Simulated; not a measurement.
The numbers below are computed, except where a source is named.
Zn2+, 28 electrons, occupied as [Ar] 3d10. Level of theory: Dirac Kohn-Sham, PBEsol, spin-unpolarised, spherical densities, point nucleus (a radial shooting solver on a logarithmic mesh with Libxc functionals).

X-ray form factor f0, the Fourier transform of the density (f0(0) = 28):

sin(theta)/lambda (1/angstrom)  f0 (electrons)
0.05                                    27.722
0.1                                     26.923
0.15                                    25.703
0.2                                     24.191
0.25                                    22.514
0.3                                     20.781
0.4                                     17.449
0.5                                     14.566
0.6                                     12.244
0.8                                      9.133
1                                        7.439
1.25                                     6.274
1.5                                      5.465
2                                        4.052

Time and hardware: the run behind this needed 0.12 s of wall time on one thread (processor not recorded).
